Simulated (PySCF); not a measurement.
Computed spin Hamiltonian

C4H5N2O (doublet state).
Cartesian coordinates in Å at the GFN2-xTB level; atoms count from 1:
```xyz
12
C4H5N2O angstrom
C      1.9680    0.5198   -0.1025
N      0.6009    0.2341   -0.1444
C     -0.0918   -0.6966    0.4565
O      0.4854   -1.6107    1.0472
C     -1.6020   -0.6199    0.2945
C     -2.0216    0.7308    0.0328
N     -2.3509    1.8073   -0.1641
H      2.5436   -0.1646   -0.7366
H      2.0768    1.5237   -0.5270
H      2.3681    0.5323    0.9172
H     -1.8983   -1.2627   -0.5401
H     -2.0772   -0.9941    1.2051
```

The hyperfine couplings belong to this conformer and change with its torsions.

Identity: `C[N]C(=O)CC#N` [radical].

Computed, not measured: UKS B3LYP, pcH-1 on C H N O, non-relativistic, mean-field spin-orbit, GIAO (PySCF). One conformer (not necessarily the lowest) at the GFN2-xTB geometry, without solvent, vibrations or thermal averaging. The geometry wasn't refined by DFT: couplings that depend on bond lengths, twists or pyramidal angles can differ widely from those at the functional's own minimum. No stability test was run, so a lower SCF solution isn't excluded.

| Item | Value |
| --- | --- |
| g1, g2, g3 | 2.00238, 2.00464, 2.01544 |
| g_iso | 2.00749 |
| Form of g | rhombic: the two nearest values differ by 17 % of g3 − g1 |
| ⟨S²⟩ | 0.7603 (exact 0.7500) |
| α and β electrons | 26, 25 |
| HOMO–LUMO gap, α and β orbitals | 7.47, 2.74 eV |
| Basis functions | 225 |

Hyperfine couplings atom by atom, in mT; T1 to T3 are the principal values of the dipolar part; ρ(0) is the spin density at the nucleus (MHz turned into mT with g_iso):

```json
{"atom": "C1", "isotope": "13C", "a_iso": "-0.27", "T1": "-0.20", "T2": "-0.10", "T3": "0.30", "Mulliken spin population": "-0.02", "ρ(0) (bohr⁻³)": "-0.0067"}
{"atom": "N2", "isotope": "14N", "a_iso": "1.80", "T1": "-1.23", "T2": "-1.15", "T3": "2.37", "Mulliken spin population": "0.70", "ρ(0) (bohr⁻³)": "0.1563"}
{"atom": "C3", "isotope": "13C", "a_iso": "-0.73", "T1": "-0.57", "T2": "0.01", "T3": "0.56", "Mulliken spin population": "-0.07", "ρ(0) (bohr⁻³)": "-0.0183"}
{"atom": "O4", "isotope": "17O", "a_iso": "-0.58", "T1": "-3.62", "T2": "1.69", "T3": "1.93", "Mulliken spin population": "0.30", "ρ(0) (bohr⁻³)": "0.0269"}
{"atom": "C5", "isotope": "13C", "a_iso": "-0.34", "T1": "-0.05", "T2": "0.01", "T3": "0.04", "Mulliken spin population": "0.00", "ρ(0) (bohr⁻³)": "-0.0086"}
{"atom": "C6", "isotope": "13C", "a_iso": "0.22", "T1": "-0.04", "T2": "-0.03", "T3": "0.07", "Mulliken spin population": "-0.01", "ρ(0) (bohr⁻³)": "0.0056"}
{"atom": "N7", "isotope": "14N", "a_iso": "0.03", "T1": "-0.04", "T2": "-0.04", "T3": "0.09", "Mulliken spin population": "0.03", "ρ(0) (bohr⁻³)": "0.0022"}
{"atom": "H8", "isotope": "1H", "a_iso": "3.80", "T1": "-0.17", "T2": "-0.09", "T3": "0.26", "Mulliken spin population": "0.05", "ρ(0) (bohr⁻³)": "0.0239"}
{"atom": "H9", "isotope": "1H", "a_iso": "3.53", "T1": "-0.26", "T2": "-0.19", "T3": "0.45", "Mulliken spin population": "0.03", "ρ(0) (bohr⁻³)": "0.0222"}
{"atom": "H10", "isotope": "1H", "a_iso": "0.00", "T1": "-0.15", "T2": "-0.14", "T3": "0.29", "Mulliken spin population": "0.00", "ρ(0) (bohr⁻³)": "0.0000"}
{"atom": "H11", "isotope": "1H", "a_iso": "-0.19", "T1": "-0.09", "T2": "-0.04", "T3": "0.14", "Mulliken spin population": "0.00", "ρ(0) (bohr⁻³)": "-0.0012"}
{"atom": "H12", "isotope": "1H", "a_iso": "-0.10", "T1": "-0.09", "T2": "-0.03", "T3": "0.12", "Mulliken spin population": "0.00", "ρ(0) (bohr⁻³)": "-0.0006"}
```

Largest spin populations (Mulliken): N2 (+0.70), O4 (+0.30) and C3 (-0.07). The positive populations add up to 1.11 and the negative ones to -0.11, together 2S = 1.

Under fast tumbling the dipolar parts average out, and these isotropic splittings remain: 3 × 1H (H8/H9/H10, I = 1/2, 4 lines) with 2.45 mT, 1 × 14N (N2, I = 1, 3 lines) with 1.80 mT and 2 × 1H (H11/H12, I = 1/2, 3 lines) with 0.14 mT.

Class means assume fast exchange of nuclei equivalent by connectivity; if that motion is slow, each nucleus keeps its own coupling. The three 1H nuclei of mean +68.8 MHz run from 0.1 to 106.9 MHz in the frozen geometry.

The 13C coupling of C3 (-20.5 MHz) shows only in satellite lines or after enrichment, since that isotope makes up about 1.07 % of natural carbon.

The 17O coupling of O4 (-16.3 MHz) shows only in satellite lines or after enrichment, since that isotope makes up about 0.038 % of natural oxygen.

β density exceeds α density at some nuclei, such as C3 (-0.0183), C5 (-0.0086) and C1 (-0.0067), spin density in bohr⁻³. In a single determinant that takes different orbitals for the two spins, that is spin polarisation.

The PySCF run behind this (12 atoms in its input) took 57 s of wall time on one thread of Arm Neoverse V1, with a peak memory of 0.86 GiB. The host was shared with other jobs, which can slow a run.
